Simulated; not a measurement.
Isolated molecules relaxed with PBE0-D4/def2-TZVP; ΔE leaves out vibrations. CBS: MP2 limit from def2 TZ/QZ plus the TZ coupled-cluster correction, frozen cores. Functionals use def2-TZVPP. Elements past krypton have def2 core potentials. For In outer-core shells are correlated without core-valence functions, which leaves a few kJ/mol of doubt a bond. Each species was taken in one conformer, which may not be the lowest. Close contacts that the SMILES don't draw, and that count in the energies: In···F 2.49 Å in `CC(F)[SiH2][CH2][InH2]`.

Reaction (redistribution): `CC(F)[SiH2]F` + `[SiH3]B[CH2][InH2]` → `CC(F)[SiH2][CH2][InH2]` + `FB[SiH3]`

`CC(F)[SiH2]F`:

Cartesian coordinates in Å:
```
C 1.046 -0.936 -0.189
C -0.049 -0.025 -0.692
F 0.512 0.946 -1.531
Si -1.019 0.849 0.674
F 0.006 1.517 1.704
H 1.763 -0.388 0.424
H 1.579 -1.390 -1.029
H 0.619 -1.739 0.418
H -0.758 -0.597 -1.306
H -1.876 1.917 0.110
H -1.825 -0.154 1.417
```

`[SiH3]B[CH2][InH2]`:

Cartesian coordinates in Å:
```
Si -1.334 -0.981 -0.347
B -0.376 0.003 1.135
C 1.104 -0.096 1.150
In 0.839 1.141 -0.808
H -0.763 -0.356 -1.635
H -0.991 -2.419 -0.520
H -2.799 -0.791 -0.502
H -0.961 0.812 1.798
H 1.651 -0.917 0.687
H 1.712 0.461 1.863
H -0.140 2.539 -0.936
H 2.058 0.604 -1.884
```

`CC(F)[SiH2][CH2][InH2]`:

```xyz
16

C     0.882   -1.682   -0.671
C    -0.140   -1.263    0.351
F    -1.338   -0.891   -0.358
Si    0.336    0.258    1.411
C     0.277    1.737    0.309
In   -1.382    1.491   -1.095
H     0.500   -2.484   -1.307
H     1.776   -2.047   -0.159
H     1.177   -0.846   -1.311
H    -0.445   -2.114    0.966
H    -0.669    0.362    2.504
H     1.662   -0.067    2.016
H     1.202    1.858   -0.258
H     0.112    2.639    0.902
H    -0.971    1.191   -2.743
H    -2.977    1.859   -0.559
```

`FB[SiH3]`:

Cartesian coordinates in Å:
```
F -1.192 -1.439 1.142
B -0.666 -0.991 0.016
Si 0.465 0.701 -0.014
H -0.893 -1.642 -0.971
H -0.096 1.641 -1.024
H 1.843 0.340 -0.452
H 0.540 1.389 1.302
```

| level | ΔE (kJ/mol) |
| --- | --- |
| PBE-D4 | 25.5 |
| r2SCAN-D4 | 24.0 |
| B2PLYP | 18.8 |
| SCS-MP2/def2-TZVPP | 20.3 |
| CCSD(T)/def2-TZVPP | 18.8 |
| HF/def2-QZVPP | -1.4 |
| MP2/def2-QZVPP | 29.8 |
| HF/CBS(def2) | -1.2 |

What does CCSD(T)/CBS give? (An estimate is asked.)

Computed: +24.4 kJ/mol. The listed levels differ from it by 1.1, -0.4, -5.6, -4.1, -5.6, -25.8, 5.4, -25.6 kJ/mol.

Largest T1 diagnostic among the species: 0.014.

In def2-TZVPP, CCSD(T) changes the Hartree–Fock value by +22.2 kJ/mol (the triples alone add +3.4 kJ/mol) and MP2 changes it by +29.3 kJ/mol. The D4 term adds −3.2 kJ/mol with B3LYP and −2.2 kJ/mol with PBE0; it sums over pairs of atoms, weighted by their polarisabilities, and B3LYP, whose exchange is more repulsive, gets the larger term.

B3LYP here is the variant with VWN-RPA as its local correlation; programs differ in this.

CCSD(T)/CBS has its own doubt, a few kJ/mol and more with outer-core shells, so smaller differences from it don't rank the levels.

Wall-clock times of runs on species here (7 to 16 atoms): PBE-D4/def2-TZVPP single point (4 runs), 1.2 to 3.8 s each on 2 to 4 threads, plus one NVIDIA H100 GPU for one of the runs; PBE0-D4/def2-TZVPP single point (4 runs), 1.2 to 4.1 s each on 2 to 4 threads, plus one NVIDIA H100 GPU for one of the runs; r2SCAN-D4/def2-TZVPP single point (4 runs), 1.9 to 5.5 s each on 2 to 4 threads, plus one NVIDIA H100 GPU for one of the runs; PBE0-D4/def2-TZVP relaxation (4 runs), 7.5 to 32 s each on 2 to 4 threads, plus one NVIDIA H100 GPU for one of the runs; CCSD(T)/def2-TZVPP single point (4 runs), 14 s to 2.8 min each on 2 to 4 threads, plus one NVIDIA H100 GPU for one of the runs; PBE0-D4/def2-TZVP vibrational analysis (3 runs), 35 s to 4.7 min each on 2 to 4 threads, plus one NVIDIA H100 GPU for one of the runs. They ran on various AMD EPYC, Arm Neoverse and Intel Xeon processors (where recorded). Some hosts and some GPUs were shared, and the program was a development build.
